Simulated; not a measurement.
Reactions of `CO[SiH2]Cl`.

Program: an electronic-structure code. Geometries: PBE0-D4/def2-TZVP. ΔE: electronic, gas phase. CCSD(T)/CBS adds triple-zeta CCSD(T) − MP2 to the extrapolated MP2 energy (def2 sets, frozen cores). This one scheme is used for every species. Functionals use def2-TZVPP. For Ge outer-core shells are correlated without core-valence functions, which leaves a few kJ/mol of doubt a bond. Scalar relativity is left out up to krypton. Each species was taken in one conformer, which may not be the lowest.

```tsv
reaction	ωB97X-V (kJ/mol)	CCSD(T)/CBS(def2) (kJ/mol)
`CO[SiH2]Cl` + `CC#C[SiH2]C` → `CO[SiH](C)Cl` + `CC#C[SiH3]`	-9	-8
`CO[SiH2]Cl` + `CO[SiH2]N` → `CO[SiH2]N[SiH2]Cl` + CH₃OH	34	32
`CO[SiH2]Cl` + `F[SiH2]P` → `P[SiH2]Cl` + `CO[SiH2]F`	-9	-11
`CO[SiH2]Cl` + `NCF` → `FCN[SiH2]Cl` + CH₃OH	54	53
`CO[SiH2]Cl` + `[SH][Ge]([SH])([Cl])[Cl]` → `CO[SiH2]S` + `[SH][Ge]([Cl])([Cl])[Cl]`	29	32
```

Largest T1 diagnostic: 0.013, for `F[SiH2]P`.

Wall-clock times of runs on species here: PBE0-D4/def2-TZVP vibrational analysis (12 runs), 29 s to 2.7 min each. They ran on 2 to 4 threads of various AMD EPYC and Arm Neoverse processors (where recorded), plus one NVIDIA H100 GPU for one of the runs. Some shared hosts and GPUs; development build.
